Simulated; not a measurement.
Reactions of C$_{3}$H$_{7}$AlS (`C=[C]([AlH2])SC`).

Isolated molecules relaxed with PBE0-D4/def2-TZVP; ΔE leaves out vibrations. CCSD(T)/CBS is the MP2 limit (def2-TZVPP, def2-QZVPP) plus CCSD(T) − MP2 in def2-TZVPP, frozen cores. This one scheme is used for every species. Functionals use def2-TZVPP. B3LYP here is the variant with VWN-RPA as its local correlation; programs differ in this. For Ge outer-core shells are correlated without core-valence functions, which leaves a few kJ/mol of doubt a bond. Scalar relativity is left out up to krypton. Each species was taken in one conformer, which may not be the lowest.

```csv
reaction,CCSD(T)/CBS(def2) (kJ/mol)
`C=[C]([AlH2])SC` + `F[SiH](F)[SiH3]` → `F[SiH](F)[AlH2]` + `C=C([SiH3])SC`,?
`C=[C]([AlH2])SC` + `S[S][GeH3]` → `CS[S][GeH3]` + `C=[C]([AlH2])S`,-13
`C=[C]([AlH2])SC` + SiH₄ → `C=C([SiH3])SC` + `[AlH3]`,17
`C=[C]([AlH2])SC` + H–F → `C=C(F)SC` + `[AlH3]`,95
`C=[C]([AlH2])SC` + `[SiH3]S` → `[AlH2][S][SiH3]` + `C=CSC`,-114
```

Problem. Fill in the missing values. (Estimate.)

Solution. Computed: `C=[C]([AlH2])SC` + `F[SiH](F)[SiH3]` → `F[SiH](F)[AlH2]` + `C=C([SiH3])SC`: +18.1 kJ/mol.

Largest T1 diagnostic: 0.013, for `F[SiH](F)[SiH3]`.

Wall times of runs on species here (2 to 13 atoms): PBE0-D4/def2-TZVPP single point (14 runs), 0.15 to 11 s each; PBE0-D4/def2-TZVP vibrational analysis (13 runs), 1.2 s to 3.4 min each. They ran on 2 to 4 threads of various Arm Neoverse and Intel Xeon processors (where recorded). Some hosts were shared with other jobs. The program was a development build.
